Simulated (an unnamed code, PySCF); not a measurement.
CHO$_{2}$ (SMILES O=[C-]O), charge -1, singlet, geometry from GFN2-xTB. Base run: CASSCF(2,2)/cc-pVDZ in PySCF.

Input for PySCF:
```python
from pyscf import gto, scf, mcscf
import numpy

mol = gto.Mole()
mol.atom = '''
    O    -1.06017647   -0.42035133   -0.00039719
    C     0.00193940    0.63730099   -0.02155352
    O     1.13549551    0.10277181    0.01219052
    H    -0.61418871   -1.28316976    0.03497448
'''
mol.basis = 'cc-pvdz'
mol.charge = -1
mol.verbose = 4
mol.build()

mf = scf.RHF(mol)
mf.kernel()
mc = mcscf.CASSCF(mf, 2, 2)
mc.fix_spin_(ss=0.0)
mc.kernel()
occ = numpy.linalg.eigvalsh(mc.fcisolver.make_rdm1(mc.ci, mc.ncas, mc.nelecas))[::-1]
ss = mc.fcisolver.spin_square(mc.ci, mc.ncas, mc.nelecas)[0]
print('natural occupations', occ.round(4), ' <S^2>', round(ss, 4))
```

Programs used: unnamed code, PySCF; a row that names a program was run with it.

The base run was repeated with changes; each row names its change, and settings that it needs were set with it.

```csv
change,ΔE vs base (mEh),natural occupations,<S^2> of the state
base,0.000,1.98 0.02,0.00
fix_spin_ = off,0.000,1.98 0.02,0.00
"active space = 10 electrons, 9 orbitals",-109.3,1.99 1.98 1.98 1.97 1.96 0.05 0.04 0.02 0.01,0.00
"active space = 10 electrons, 8 orbitals",-85.692,2.00 2.00 1.98 1.98 1.96 0.05 0.03 0.02,0.00
state_average = 2 states,(withheld),-,-
solver = newton,1.451,1.98 0.02,0.00
code = unnamed,-2.818,-,-
correction = SC-NEVPT2,-482.9,1.98 0.02,0.00
"active space = 4 electrons, 3 orbitals",0.568,2.00 1.98 0.02,0.00
"active space = 6 electrons, 7 orbitals",(withheld),(withheld),0.00
"active space = 8 electrons, 8 orbitals",-115.5,1.99 1.98 1.98 1.96 0.04 0.02 0.02 0.01,0.00
```

Question: Fill in the missing entries.

Answer: 
- state_average = 2 states, ΔE vs base (mEh): 30.923
- active space = 6 electrons, 7 orbitals, ΔE vs base (mEh): -86.706
- active space = 6 electrons, 7 orbitals, natural occupations: 1.98 1.98 1.96 0.04 0.02 0.02 0.00

Active orbitals are taken around the Fermi level unless the row says otherwise; CASSCF can end in different local minima, and two programs can end on different orbitals. Here the base, Newton and the unnamed code runs ended on different CASSCF(2,2) solutions, so the base is not the lowest one; the run with 4 electrons in 3 orbitals, which lies above the base, also missed its lowest solution. State-averaged rows give the lowest state.
